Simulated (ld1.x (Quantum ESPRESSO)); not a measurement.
Transferability test, TM potential for chromium (Cr)

Cr (Z = 24), norm-conserving Troullier–Martins (Kleinman–Bylander form), made with ld1.x (Quantum ESPRESSO) 7.5 (PBEsol, scalar-relativistic). Core [Ne], reference 3s2 3p6 3d5 4s0 4p1. Waves: 3s (bound): rc 1.15 bohr; 3p (bound): rc 1.45 bohr; 3d (bound): rc 2.15 bohr. Local part: the d channel. Core correction: a·sin(br)/r model core inside 0.90 bohr.

Occupied shells without a wave of their own: 4p. They enter only through the test configuration that unscreens the potential, and ld1.x also counts them in the model core charge.

Energies are relative to the spin-unpolarised reference configuration 3s2 3p6 3d5 4s0 4p1; without spin polarisation the order of configurations can differ from experiment.

ld1.x takes every shell without a wave as core, so the model core holds the 4p electrons as well and exchange and correlation see them twice. This cancels in the reference configuration, but the file is broken for other ones, and its errors say nothing about a proper core correction.

```tsv
valence configuration	charge	ΔE all-electron (eV)	error AE − PS (meV)
3s2 3p6 3d5 4s1 4p0	0	-3.143	+69
3s2 3p6 3d5 4s0 4p0	+1	3.730	+135
3s2 3p6 3d4 4s0 4p0	+2	19.744	+284
3s2 3p6 3d4 4s1 4p1	0	0.393	+104
3s2 3p6 3d2 4s0 4p0	+4	98.767	+1942
3s2 3p6 3d4 4s2 4p0	0	-3.236	+334
3s2 3p6 3d3 4s0 4p0	+3	50.449	+687
```

Levels in the configuration 3s2 3p6 3d5 4s1 4p0:

```
level  all-electron (eV)  pseudo (eV)
   3s            -73.771      -73.411
   3p            -45.337      -44.991
   3d             -2.928       -2.662
   4s             -4.015       -3.838
```

The run behind this took 2.1 s of wall time on one thread (processor not recorded).
